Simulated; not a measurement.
`[SiH3]SB1BC1` + NH₃ → `NB1BC1` + `[SiH3]S` at 298.15 K and 1 bar (ligand exchange at a B–S bond).

Computed with an electronic-structure code on PBE0-D4/def2-TZVP structures; ΔE is electronic, products minus reactants. CBS: MP2 limit from def2 TZ/QZ plus the TZ coupled-cluster correction, frozen cores. This one scheme is used for every species. Each species was taken in one conformer, which may not be the lowest.

```tsv
species	CCSD(T)/CBS energy (Eh)	H − E (kJ/mol)	S (J/(mol·K))
`[SiH3]SB1BC1`	-778.07168	199.1	356.3
NH₃	-56.50880	100.5	192.4
`NB1BC1`	-145.31902	193.0	285.4
`[SiH3]S`	-689.27336	102.7	272.7
```

H − E and S are ideal-gas, rigid-rotor, harmonic terms from PBE0-D4/def2-TZVP, for one conformer and one mirror image of each species. 1 Eh = 2625.50 kJ/mol, R = 8.31446 J/(mol·K).

Problem. By hand: ΔE, ΔH, ΔS and ΔG.

Solution. ΔE = (-145.31902) + (-689.27336) − (-778.07168) − (-56.50880) = -0.01190 Eh = -31.2 kJ/mol. Δ(H − E) = 193.0 + 102.7 − 199.1 − 100.5 = -3.9, so ΔH = -35.1 kJ/mol. ΔS = 285.4 + 272.7 − 356.3 − 192.4 = 9.4 J/(mol·K). ΔG = -35.1 − 298.15 × (9.4)/1000 = -37.9 kJ/mol.

Problem. By hand: the equilibrium constant, and the temperature at which ΔG would vanish if ΔH and ΔS stayed fixed.

Solution. log₁₀ K = −ΔG/(RT ln 10) = 6.6. ΔH and −TΔS have one sign here, so there is no such temperature.

The number of gas molecules stays the same, so ΔS is small and ΔH decides. A doubt of 5 kJ/mol in ΔE shifts log₁₀ K by 0.9 here. Other conformers and mirror images would add mixing entropy, several J/(mol·K) or more a flexible species. These are equilibria of isolated gas molecules and say nothing of rates. Largest T1 diagnostic: 0.014 (customary marks: 0.02 for closed shells, 0.045 for open ones).

ΔS is within the doubt of such terms, so its sign, and with it that verdict, could turn.

Wall times of runs on species here (4 to 11 atoms): PBE0-D4/def2-TZVP relaxation (4 runs), 2.4 to 38 s each; PBE0-D4/def2-TZVP vibrational analysis (4 runs), 7.5 s to 2.1 min each. They ran on 2 to 4 threads of AMD EPYC 7R13 or Arm Neoverse V1 (where recorded). Some hosts were shared with other jobs. The program was a development build.
